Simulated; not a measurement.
Mulliken charges of `C=C(C)I` from PBE/def2-TZVPP (PBE0-D4/def2-TZVP geometry).

| atom | x (Å) | y (Å) | z (Å) | charge (e) |
| --- | --- | --- | --- | --- |
| C1 | -0.136 | 1.314 | -0.474 | -0.217 |
| C2 | -0.200 | -0.005 | -0.387 | 0.002 |
| C3 | 0.334 | -0.837 | 0.723 | -0.230 |
| I4 | -1.128 | -1.097 | -1.925 | -0.052 |
| H5 | -0.542 | 1.870 | -1.307 | 0.106 |
| H6 | 0.345 | 1.875 | 0.323 | 0.090 |
| H7 | -0.462 | -1.420 | 1.194 | 0.107 |
| H8 | 1.079 | -1.547 | 0.357 | 0.107 |
| H9 | 0.798 | -0.199 | 1.479 | 0.086 |

**Question.** By hand: the dipole of these point charges (1 e Å = 4.8032 D).

**Answer.** Σ q r = (0.119, -0.003, 0.220) e Å, of length 0.250 e Å = 1.20 D.

**Question.** How does the dipole of the full density compare? (An estimate is asked.)

**Answer.** Computed: (0.152, 0.097, 0.264) e Å, 1.54 D; the point charges give 0.78 times that, at 18° from its direction.

Point charges leave out the atoms' own dipoles, such as those of lone pairs, and Mulliken's split depends on the basis, so the two needn't agree.

Wall times of runs on this molecule (9 atoms): PBE0-D4/def2-TZVPP single point, 2.2 s; PBE0-D4/def2-TZVP relaxation, 18 s. They ran on 4 threads of Arm Neoverse V1. The hosts were shared, and the program was a development build.
